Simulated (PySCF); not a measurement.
Job file and geometry (Å, from PBE0-D3(BJ)/def2-SVP) of an NMR shielding run on `[SiH3][c-]12->[Hf+]345([Cl])([Cl])([Cl])<-[cH]([cH]->3[cH]->41)[cH]->52`, C5H7Cl3HfSi, GIAO PBE0/pcSseg-1 Hf:def2-TZVP NMR shielding, core potentials past Kr, else non-relativistic, gas phase (PySCF); density fitting, a coarse starting grid and PySCF grid level 2 are the driver's defaults:

```
$ OMP_NUM_THREADS=1 python probes_run.py task.json out

{"job": {"kind": "nmr", "xc": "PBE0", "basis": {"default": "pcSseg-1", "Hf": "def2-TZVP"}}, "charge": 0, "multiplicity": 1}
Hf    -0.238551     0.577732    -1.521298
C      0.226680    -0.465599     0.678124
Si     1.163889    -2.093647     0.766409
C      0.785826     0.846921     0.734049
C     -0.260589     1.792258     0.672692
C     -1.486933     1.080970     0.591207
C     -1.189558    -0.299159     0.605486
H      0.383447    -3.140800     0.048026
H      1.329784    -2.490386     2.196710
H      2.505676    -1.919860     0.141579
H      1.849795     1.079314     0.782606
H     -0.148712     2.876390     0.661261
H     -2.478429     1.525996     0.508578
H     -1.919639    -1.105451     0.538657
Cl     1.981768     0.574977    -2.308588
Cl    -1.270144     2.447977    -2.509325
Cl    -1.262851    -1.288226    -2.525901
```

Task: Write the output of this run.

Result: 
```
coarse grid: 77408 points
cycle   1  E = -1912.0966935205  dE = -1.758e+01  |g| = 7.023e-01  |ddm| = 6.843e+00
cycle   2  E = -1912.0025882281  dE =  9.411e-02  |g| = 8.957e-01  |ddm| = 2.095e+00
cycle   3  E = -1912.2246080392  dE = -2.220e-01  |g| = 1.933e-01  |ddm| = 1.233e+00
cycle   4  E = -1912.2339565037  dE = -9.348e-03  |g| = 5.539e-02  |ddm| = 2.517e-01
cycle   5  E = -1912.2346184309  dE = -6.619e-04  |g| = 8.203e-03  |ddm| = 5.364e-02
cycle   6  E = -1912.2346287752  dE = -1.034e-05  |g| = 5.818e-03  |ddm| = 1.376e-02
cycle   7  E = -1912.2346372261  dE = -8.451e-06  |g| = 1.029e-03  |ddm| = 6.148e-03
final grid: 156184 points
cycle   8  E = -1912.2345124978  dE =  3.321e-07  |g| = 1.714e-03  |ddm| = 3.967e-03
cycle   9  E = -1912.2345105382  dE =  1.960e-06  |g| = 3.190e-03  |ddm| = 4.905e-03
cycle  10  E = -1912.2345132870  dE = -2.749e-06  |g| = 1.386e-04  |ddm| = 3.223e-03
cycle  11  E = -1912.2345132914  dE = -4.355e-09  |g| = 4.210e-05  |ddm| = 1.865e-04
cycle  12  E = -1912.2345132918  dE = -4.829e-10  |g| = 9.108e-06  |ddm| = 5.118e-05
converged SCF energy = -1912.2345132918

GIAO shielding tensors (ppm)
atom      isotropic    diamagn.    paramagn.     s11        s22        s33       span
  0 Hf         nan         nan         nan        nan        nan        nan        nan
  1 C       64.865     255.114    -190.248     11.074     12.067    171.455    160.381
  2 Si     425.229     879.729    -454.500    396.147    419.391    460.149     64.003
  3 C       54.449     249.016    -194.567    -22.812     32.612    153.547    176.359
  4 C       60.608     254.153    -193.545     -7.582     32.198    157.208    164.790
  5 C       60.812     254.145    -193.333     -7.467     32.654    157.250    164.716
  6 C       54.640     248.944    -194.304    -22.631     33.289    153.262    175.892
  7 H       26.709      28.512      -1.803     22.755     26.414     30.956      8.202
  8 H       26.670      27.470      -0.799     23.368     23.839     32.803      9.435
  9 H       26.694      28.506      -1.813     22.726     26.455     30.900      8.174
 10 H       24.247      32.103      -7.857     22.956     24.286     25.498      2.542
 11 H       24.490      31.466      -6.977     22.532     23.954     26.983      4.451
 12 H       24.481      31.477      -6.996     22.549     23.929     26.966      4.418
 13 H       24.257      32.107      -7.851     22.972     24.286     25.513      2.541
 14 Cl     566.398    1149.979    -583.581    179.475    618.961    900.758    721.283
 15 Cl     560.899    1148.973    -588.074    169.760    626.881    886.055    716.295
 16 Cl     564.918    1149.975    -585.057    180.865    612.415    901.475    720.610
```

Task: Turn these shieldings into chemical shifts. Scale: $^{13}$C (σ = 184.41 ppm), $^{29}$Si (σ = 351.99 ppm), $^{1}$H (σ = 31.27 ppm) against TMS; $^{35}$Cl (σ = 943.27 ppm) against HCl (reference shieldings calculated alike).

Result: Averaging equivalent atoms: C 3/6: 129.9; C 4/5: 123.7; C 1: 119.5; Si 2: -73.2; H 10/13: 7.02; H 11/12: 6.78; H 7/8/9: 4.58; Cl 14/15/16: 379 ppm. No reference was computed at this level for Hf. 

Hf is described by an effective core potential, so it has no shielding of its own here; spin–orbit effects on the atoms bonded to it, which can be large, are absent, and the values of these neighbours are rough.

Size and cost of the density-fitted run: 256 basis functions, 94 s wall time on 1 thread of an Arm Neoverse V2, shared host; peak memory 1.6 GiB.
